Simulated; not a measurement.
Molecule: CHNO, net charge 0, triplet state. 
Coordinates optimised at B3LYP-D3(BJ)/def2-TZVP:
```xyz
4

N     -1.1108     0.2803     0.0806
C      0.0720    -0.4387     0.0033
O      1.1241     0.0896    -0.1842
H     -1.6493    -0.0469     0.8900
```
Charge 0, spin multiplicity 3.

### Question
Give the harmonic wavenumbers at B3LYP-D3(BJ)/def2-TZVP (finite differences of forces, unscaled).

### Answer
265, 590, 949, 1074, 1711, 3414 cm⁻¹. Zero-point energy 11.4 kcal/mol.

### Question
From these and the geometry, give the ideal-gas thermochemistry at 298.15 K and 1 atm (rigid rotor, harmonic oscillator).

### Answer
Point group C1, rotational symmetry number 1. Rotational constants 132.7, 12.08, 11.29 GHz. S(trans) 37.20, S(rot) 20.41, S(vib) 2.29, S(elec, spin only) 2.18, S 62.1 cal/(mol K). H(298) - H(0) 2.81 kcal/mol; G - E(el) -4.3 kcal/mol.
